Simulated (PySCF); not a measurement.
Molecules (atom-mapped SMILES):
1. `[CH2:1]=[N:2][C:3](=[O:4])[CH2:5][O:6][SiH3:7]`
2. `[CH3:1][O:2]/[CH:3]=[C:4](\[CH3:5])[CH:6]([F:7])[F:8]`
3. `[CH3:1]/[CH:2]=[C:3](/[CH3:4])[C:5](=[O:6])[F:7]`
4. `[CH2:1]=[CH:2][C@@H:3]1[CH2:4][C@@H:5]1[C:6](=[O:7])[Cl:8]`
5. `[CH2:1]=[CH:2][C@H:3]1[CH:4]=[C:5]([Cl:6])[CH2:7][O:8]1`
6. `[CH3:1][P:2]([CH3:3])(=[O:4])[CH:5]1[CH2:6][CH2:7]1`

Couplings at B3LYP/pcJ-1, PySCF, geometries GFN2-xTB, gas phase, one conformer each, non-relativistic. The small spin–dipole term is missing from some H,H and C,H values.

**Question.** Order these C–H bonds by ¹J(C,H), smallest first (hydrogens on one carbon that are equivalent are averaged).
A. molecule 3, H on C4
B. molecule 1, H on C5
C. molecule 4, H on C3
D. molecule 2, H on C3
E. molecule 2, H on C1
F. molecule 5, H on C3
G. molecule 3, H on C2

**Answer.** A (135 Hz, allylic methyl carbon), E (148 Hz, methyl carbon bonded to O), B (152 Hz, sp3 CH2 bonded to O, α to a carbonyl), F (158 Hz, allylic sp3 CH bonded to O), G (162 Hz, β carbon of a C=C–C=O unit), C (170 Hz, three-membered-ring carbon), D (183 Hz, alkene carbon bearing oxygen).

One-bond C–H couplings grow with the s character of the carbon hybrid and with electronegative substituents on the carbon.

Time and hardware: 6 timed runs behind this (B3LYP/pcJ-1 indirect spin-spin coupling; inputs of 14 to 18 atoms) needed 73 s to 3.3 min of wall time each (median 2.5 min), on one thread of Arm Neoverse V1 (where recorded). Some hosts were shared, so the times are rough.
